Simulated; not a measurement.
`BB1C=C1` + `CO[CH2][AlH2]` → `CB1C=C1` + `BO[CH2][AlH2]`  (redistribution)

Calculated with an electronic-structure code (gas phase, PBE0-D4/def2-TZVP geometries, no zero-point term in ΔE). CCSD(T)/CBS adds triple-zeta CCSD(T) − MP2 to the extrapolated MP2 energy (def2 sets, frozen cores). DFT in def2-TZVPP. Each species was taken in one conformer, which may not be the lowest.

```csv
level,ΔE (kJ/mol)
BHLYP,-224.0
LC-ωPBE,-223.5
```

(1) What does CCSD(T)/CBS give? (Estimate.)

(2) What do rigid-rotor, harmonic-oscillator terms from PBE0-D4/def2-TZVP frequencies (298.15 K, 1 bar) make of the CCSD(T)/CBS value? (Estimate.)

Largest T1 diagnostic among the species: 0.014.

Answers

(1) The program gave: -224.9 kJ/mol. The listed levels differ from it by 0.9, 1.4 kJ/mol.

(2) The program gave: ΔZPE = +1.7 kJ/mol, ΔH = -223.0 kJ/mol, ΔS = 18 J/(mol·K), ΔG = -228.4 kJ/mol. Modes under 50 cm⁻¹ make the entropy rough.

Leaving LDA and LC-ωPBE aside and taking each functional with its dispersion term where it has one, the values, not all of them listed here, spread over 15.8 kJ/mol, from ωB97M-V to revPBE-D4. LDA lies −8.0 kJ/mol from PBE without D4. From BLYP to BHLYP (50 % exact exchange), in def2-TZVPP and without D4, ΔE moves by −7.0 kJ/mol. In def2-TZVPP, CCSD(T) changes the Hartree–Fock value by −4.4 kJ/mol (the triples alone add −0.7 kJ/mol) and MP2 changes it by −12.0 kJ/mol.

CCSD(T)/CBS has its own doubt, a few kJ/mol and more with outer-core shells, so smaller differences from it don't rank the levels.

Wall-clock times of runs on species here (8 to 11 atoms): revPBE-D4/def2-TZVPP single point (4 runs), 1.4 to 2.7 s each; PBE0-D4/def2-TZVPP single point (4 runs), 1.9 to 4.2 s each; wB97M-V/def2-TZVPP single point (4 runs), 6.5 to 17 s each; PBE0-D4/def2-TZVP vibrational analysis (4 runs), 63 s to 3.2 min each. They ran on 2 threads of various Arm Neoverse and Intel Xeon processors. The hosts were shared, so the times are rough. The program was a development build.
